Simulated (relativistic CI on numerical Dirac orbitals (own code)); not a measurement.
**Energy levels of Fl XLII**

Calculated at this level of theory: Dirac-Coulomb-Breit CI, separate exchange-only KLI orbitals for each configuration, model QED, unscaled Slater integrals (own radial code, finite nucleus).

CI space (outside the closed core [Kr] 4d10 4f14): 5s²5p⁶5d⁵, 5s²5p⁶5d⁴5f, 5s²5p⁵5d⁶, 5s²5p⁶5d³5f6s, 5s²5p⁶5d⁴6p, 5s²5p⁶5d³6s6p, 5s²5p⁶5d³6s², 5s²5p⁶5d²5f6s², 5s²5p⁶5d²6s²6p, 5p⁶5d⁷, 5p⁵5d⁸. Double excitations out of closed p, d and f shells are left out; levels of such configurations are missing from the list, as are those of other unlisted configurations, and high levels can miss mixing partners.

The lowest level is 5s²5p⁶5d⁵ ²D5/2, with 27 % of that term; Hund's rules for 5s²5p⁶5d⁵ give ⁶S with J = 5/2, of which the calculation keeps J, while another term leads.

```tsv
No.	Configuration	Term	J	E (cm⁻¹)	%	Landé g	jj configuration (%)
1	5s²5p⁶5d⁵	²D	5/2	0	27	1.240	5d5/2 (99)
2	5s²5p⁶5d⁵	⁶S	5/2	313652	30	1.327	5d3/2^3 5d5/2^2 (98)
3	5s²5p⁶5d⁵	⁴G	7/2	347626	29	1.174	5d3/2^3 5d5/2^2 (100)
4	5s²5p⁶5d⁵	⁴D	3/2	352035	37	1.124	5d3/2^3 5d5/2^2 (100)
5	5s²5p⁶5d⁵	²H	11/2	355096	47	1.096	5d3/2^3 5d5/2^2 (100)
6	5s²5p⁶5d⁵	²G	9/2	369456	36	1.133	5d3/2^3 5d5/2^2 (99)
7	5s²5p⁶5d⁵	²D	5/2	380402	40	1.126	5d3/2^3 5d5/2^2 (99)
8	5s²5p⁶5d⁵	²F	7/2	391953	40	1.061	5d3/2^3 5d5/2^2 (99)
9	5s²5p⁶5d⁵	²S	1/2	392939	36	1.725	5d3/2^3 5d5/2^2 (97)
10	5s²5p⁶5d⁵	²D	3/2	444329	66	0.812	5d3/2^3 5d5/2^2 (98)
11	5s²5p⁶5d⁵	⁶S	5/2	656853	39	1.343	5d3/2^2 5d5/2^3 (98)
12	5s²5p⁶5d⁵	⁴D	7/2	684779	52	1.212	5d3/2^2 5d5/2^3 (100)
13	5s²5p⁶5d⁵	⁴G	11/2	689128	51	1.098	5d3/2^2 5d5/2^3 (100)
14	5s²5p⁶5d⁵	⁴G	9/2	693571	65	1.147	5d3/2^2 5d5/2^3 (99)
15	5s²5p⁶5d⁵	⁴D	1/2	704327	79	0.420	5d3/2^2 5d5/2^3 (99)
16	5s²5p⁶5d⁵	²I	13/2	707226	100	1.072	5d3/2^2 5d5/2^3 (100)
17	5s²5p⁶5d⁵	⁴P	3/2	709718	54	1.162	5d3/2^2 5d5/2^3 (99)
18	5s²5p⁶5d⁵	²F	5/2	713097	42	1.025	5d3/2^2 5d5/2^3 (99)
19	5s²5p⁶5d⁵	²H	9/2	730515	53	1.106	5d3/2^2 5d5/2^3 (100)
20	5s²5p⁶5d⁵	²G	7/2	737705	61	0.989	5d3/2^2 5d5/2^3 (100)
21	5s²5p⁶5d⁵	⁴F	5/2	739953	66	1.056	5d3/2^2 5d5/2^3 (100)
22	5s²5p⁶5d⁵	²D	3/2	742133	82	0.870	5d3/2^2 5d5/2^3 (97)
23	5s²5p⁶5d⁵	⁴P	1/2	759335	50	1.741	5d3/2^2 5d5/2^3 (96)
24	5s²5p⁶5d⁵	²G	7/2	762059	49	1.032	5d3/2^2 5d5/2^3 (99)
25	5s²5p⁶5d⁵	²G	9/2	787063	81	1.107	5d3/2^2 5d5/2^3 (99)
26	5s²5p⁶5d⁵	²P	3/2	826648	74	1.183	5d3/2^2 5d5/2^3 (99)
27	5s²5p⁶5d⁵	²D	5/2	840510	83	1.180	5d3/2^2 5d5/2^3 (99)
28	5s²5p⁶5d⁵	⁴P	5/2	1033812	33	1.264	5d3/2 5d5/2^4 (99)
29	5s²5p⁶5d⁵	²F	7/2	1062782	28	1.185	5d3/2 5d5/2^4 (100)
30	5s²5p⁶5d⁵	⁴D	3/2	1068962	33	1.029	5d3/2 5d5/2^4 (100)
```

Energies count from the lowest computed level. Filled j subshells are mostly left out of the jj labels.

The mean weight of the leading LS term, summed over parents, in these 30 levels is 52 %, and that of the leading jj configuration (from the same eigenvectors) 99 %, so jj coupling describes them better and the LS labels are nominal.

At this charge energies of transitions that change n are usually good to better than 1 %, and those within a shell (Δn = 0) to a few per cent.

LS names give the leading component of a level, which can be under half, so a name can repeat, a term be missing and a line seem to break the LS rules.

Cost: the calculation behind this took 2.2 s of wall time on one thread of Arm Neoverse N1. The host was shared with other jobs.
